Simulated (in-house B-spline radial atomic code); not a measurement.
Successive ionisation energies of copernicium; each step leads to the configuration of the next row (after the last: [Ar] 3d8). Dirac energy differences include first-order Breit, QED and recoil terms. NIST's values go from ground level to ground level; the uncertainty of those that are theory runs from under 0.1 % in few-electron ions to several per cent in heavy many-electron ones. Computed with an all-electron radial atomic-structure program (B-spline basis): Dirac-Hartree-Fock, average of the configuration, finite nuclei.

For ions that NIST doesn't list, the configuration is carried over from the isoelectronic series.

```json
{"ion": "Cn74+", "configuration": "[Kr] 4d2", "ionisation energy (eV)": "5692.9", "highest orbital": "4d5/2", "largest mean radius (bohr)": "0.24034"}
{"ion": "Cn75+", "configuration": "[Kr] 4d1", "ionisation energy (eV)": "?", "highest orbital": "?", "largest mean radius (bohr)": "?"}
{"ion": "Cn76+", "configuration": "[Ar] 3d10 4s2 4p6", "ionisation energy (eV)": "6609.7", "highest orbital": "4p3/2", "largest mean radius (bohr)": "0.23875"}
{"ion": "Cn77+", "configuration": "[Ar] 3d10 4s2 4p5", "ionisation energy (eV)": "6711.2", "highest orbital": "4p3/2", "largest mean radius (bohr)": "0.23779"}
{"ion": "Cn78+", "configuration": "[Ar] 3d10 4s2 4p4", "ionisation energy (eV)": "6813.1", "highest orbital": "4p3/2", "largest mean radius (bohr)": "0.23697"}
{"ion": "Cn79+", "configuration": "[Ar] 3d10 4s2 4p3", "ionisation energy (eV)": "6915.6", "highest orbital": "4p3/2", "largest mean radius (bohr)": "0.23615"}
{"ion": "Cn80+", "configuration": "[Ar] 3d10 4s2 4p2", "ionisation energy (eV)": "?", "highest orbital": "?", "largest mean radius (bohr)": "?"}
{"ion": "Cn81+", "configuration": "[Ar] 3d10 4s2 4p1", "ionisation energy (eV)": "7122.1", "highest orbital": "4p3/2", "largest mean radius (bohr)": "0.23454"}
{"ion": "Cn82+", "configuration": "[Ar] 3d10 4s2", "ionisation energy (eV)": "8066.3", "highest orbital": "4s1/2", "largest mean radius (bohr)": "0.20921"}
{"ion": "Cn83+", "configuration": "[Ar] 3d10 4s1", "ionisation energy (eV)": "?", "highest orbital": "?", "largest mean radius (bohr)": "?"}
{"ion": "Cn84+", "configuration": "[Ar] 3d10", "ionisation energy (eV)": "12458.2", "highest orbital": "3d5/2", "largest mean radius (bohr)": "0.1185"}
{"ion": "Cn85+", "configuration": "[Ar] 3d9", "ionisation energy (eV)": "12680.9", "highest orbital": "3d5/2", "largest mean radius (bohr)": "0.11806"}
```

**Question.** Fill in the row of Cn75+.

**Answer.** ionisation energy (eV): 5793.7; highest orbital: 4d5/2; largest mean radius (bohr): 0.23954.

**Question.** Fill in the row of Cn80+.

**Answer.** ionisation energy (eV): 7018.6; highest orbital: 4p3/2; largest mean radius (bohr): 0.23534.

**Question.** Fill in the row of Cn83+.

**Answer.** ionisation energy (eV): 8182.2; highest orbital: 4s1/2; largest mean radius (bohr): 0.20853.

**Question.** Where is the largest jump?

**Answer.** From Cn83+ to Cn84+, by a factor of 1.52 (8182.2 to 12458 eV); the highest orbital goes from 4s1/2 to 3d5/2.

Cost: 13 timed runs behind this took 0.42 to 0.9 s of wall time each (median 0.56 s), on one thread (processor not recorded).
